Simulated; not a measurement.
Values are calculated unless marked as measured or tabulated.
All-electron atom: N in [He] 2s2 2p3.

Level of theory: non-relativistic Kohn-Sham, r2SCAN, spin-polarised, spherical densities, point nucleus; open shells are filled with parallel spins first; meta-GGA in the generalised Kohn-Sham scheme (a radial shooting solver on a logarithmic mesh with Libxc functionals).

Energy parts (eV):
total: -1485.307
kinetic: 1481.219
electron-nucleus: -3493.383
Hartree: 711.178
exchange-correlation: -184.321

Orbitals (lengths in bohr, moments of r in powers of bohr; r(max) is where P^2 peaks; r(90%) holds 90 % of the orbital's charge):
orbital  occ.  eigenvalue (eV)  r(max)     <r>  r(90%)
1s up       1        -388.6247  0.1486  0.2301   0.412
1s down     1        -386.6920  0.1483  0.2286   0.409
2s up       1         -21.3551   1.005   1.299    2.08
2s down     1         -15.1951   1.042   1.383    2.24
2p up       3          -8.8961  0.9643   1.414    2.43
2p down     0          -3.1505   1.063   1.632    2.86

The highest occupied level is 2p up at -8.896 eV. For comparison, the ionisation energy in NIST's Atomic Spectra Database is 14.534 eV (measured). In exact Kohn-Sham theory the highest level is minus the ionisation energy, but local and semilocal functionals leave it too shallow, through self-interaction and a potential that decays too fast; potentials with the right tail come closer. The density falls to 0.001 e/bohr^3 at r = 3.38 bohr. Virial ratio -V/T = 2.00276. Summed over all electrons, <r^2> = 12.31 bohr^2, which gives a Langevin (diamagnetic) susceptibility term of -9.75 x 10^-6 cm^3/mol. The electron density at the nucleus is 206.5 e/bohr^3. Spin moment in Bohr magnetons: 3.

Time and hardware: the run behind this needed 0.13 s (wall time) on one thread (processor not recorded).
